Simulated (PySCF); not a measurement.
# Computed structure and properties of Gd(HCS2)3

System: Gd(HCS2)3 (singlet in the valence; each metal's 4f electrons, 7 of them, lie in its core potential, out of spins and levels); start: template (D3). Method: PySCF 2.14.0, RKS B3LYP, Gd lcecp-1-SVP with ECP53, S def2-SVP, C def2-SVP, H def2-SVP; non-relativistic Hamiltonian with scalar-relativistic core potentials where named; density fitting; no spin-orbit coupling.

Input of the relaxation:

```python
mol = gto.M(atom='''
Gd     0.00000    -0.00000    -0.00000
S      2.46489    -0.38180     1.42470
S      2.46489     0.38177    -1.42470
C      3.26489    -0.00002     0.00000
H      4.35485    -0.00003     0.00000
S     -0.90180     2.32556     1.42470
S     -1.56307     1.94377    -1.42470
C     -1.63243     2.82749    -0.00000
H     -2.17740     3.77143    -0.00000
S     -1.56309    -1.94375     1.42470
S     -0.90183    -2.32555    -1.42470
C     -1.63246    -2.82747     0.00000
H     -2.17745    -3.77140     0.00000''',
    basis={'Gd': 'lcecp-1-SVP', 'S': 'def2-SVP', 'C': 'def2-SVP', 'H': 'def2-SVP'},
    ecp={'Gd': 'lcecp-1-SVP'},
    charge=0, spin=0)
mf = dft.RKS(mol, xc='B3LYP')
mf.grids.atom_grid = (50, 194)  # f atoms: unpruned, at least (60, 302)
mf = mf.density_fit()  # fitting sets: Gd AutoAux, S def2-universal-JKFIT, C def2-universal-JKFIT, H def2-universal-JKFIT
mf.conv_tol = 1e-08; mf.max_cycle = 55
mf.kernel(dm0)  # dm0: converged density of the start geometry
# quasi-Newton relaxation in Cartesian coordinates to a largest gradient under 0.00045 Eh/bohr, steps kept in the point group
```

Run from Python with OMP_NUM_THREADS=4; the lines above give its settings. Where DIIS fails, smearing, a level shift and second-order steps follow.
It took 2.9 min on 4 threads of Arm Neoverse V2, on a shared host, from the converged density of the start.

Course of the relaxation:

| step | energy above end (eV) | largest force component within the symmetry (eV/Å) |
| --- | --- | --- |
| 0 | 0.1701 | 0.756 |
| 1 | 0.0628 | 0.385 |
| 2 | 0.0259 | 0.116 |
| 3 | 0.0161 | 0.089 |
| 4 | 0.0103 | 0.064 |
| 5 | 0.0077 | 0.034 |
| 6 | 0.0064 | 0.023 |
| 7 | 0.0052 | 0.051 |
| 8 | 0.0036 | 0.088 |
| 9 | 0.0020 | 0.082 |
| 10 | 0.0002 | 0.033 |
| 11 | 0.0000 | 0.005 |

Relaxed geometry (D3):

```xyz
13

Gd    0.0000    0.0000    0.0000
S     2.4047   -0.5650    1.4146
S     2.4047    0.5650   -1.4146
C     3.1461    0.0000    0.0000
H     4.2480    0.0000    0.0000
S    -0.7130    2.3651    1.4146
S    -1.6917    1.8000   -1.4147
C    -1.5730    2.7246    0.0000
H    -2.1240    3.6789    0.0000
S    -1.6917   -1.8000    1.4147
S    -0.7131   -2.3651   -1.4146
C    -1.5731   -2.7246    0.0000
H    -2.1240   -3.6789    0.0000
```

| contact | Å |
| --- | --- |
| Gd1–S2 (HCS2) | 2.847 |
| Gd1–S7 (HCS2) | 2.847 |
| Gd1–S10 (HCS2) | 2.847 |

On the finer grid (75, 302):

```
HOMO                                                          : -7.22 eV
LUMO                                                          : -3.02 eV
Dipole about the centre of mass                               : 0.00 D
Set of Mulliken populations of Gd1 outside the core potential : s 2.43, p 6.29, d 1.25, f 0.03
D3(BJ) dispersion energy (not in the energies)                : -1.374 eV
```

```
atom  Mulliken (e)  Löwdin (e)  spin (e)
 Gd1          1.00       -0.38      0.00
  S2         -0.18        0.15      0.00
  S3         -0.18        0.15      0.00
  C4         -0.09       -0.21      0.00
  H5          0.11        0.03      0.00
  S6         -0.18        0.15      0.00
  S7         -0.18        0.15      0.00
  C8         -0.09       -0.21      0.00
  H9          0.11        0.03      0.00
 S10         -0.18        0.15      0.00
 S11         -0.18        0.15      0.00
 C12         -0.09       -0.21      0.00
 H13          0.11        0.03      0.00
```

The 4f levels lie in the core potential and are missing. Their spin isn't counted.

On the grid (50, 194), as all that follows. Harmonic modes: a minimum within the noise of the softest modes; lowest 29 cm⁻¹ (negative: unstable), highest 3104 cm⁻¹, zero-point energy 1.477 eV.

Taking off one HCS2 (charge -1, singlet; the rest: singlet) in vacuum, both parts rigid, costs 7.84 eV; the small basis without counterpoise inflates it. Most of it is the attraction of opposite charges; other ways to part are cheaper, and one spin state was tried for the rest.

Rigid scan of HCS2 along the line from its metal:

(distance to the donors' midpoint (Å), energy (eV)): (2.10, 0.380), (2.20, 0.156), (2.30, 0.036), (2.40, 0.000), (2.50, 0.030), (2.60, 0.111), (2.80, 0.379), (3.10, 0.916), (3.50, 1.684), (4.00, 2.545)

One start shape was tried, so this needn't be the lowest isomer.

An lcecp potential fixes the number of 4f electrons, so in runs with it no electron can move into or out of that shell.
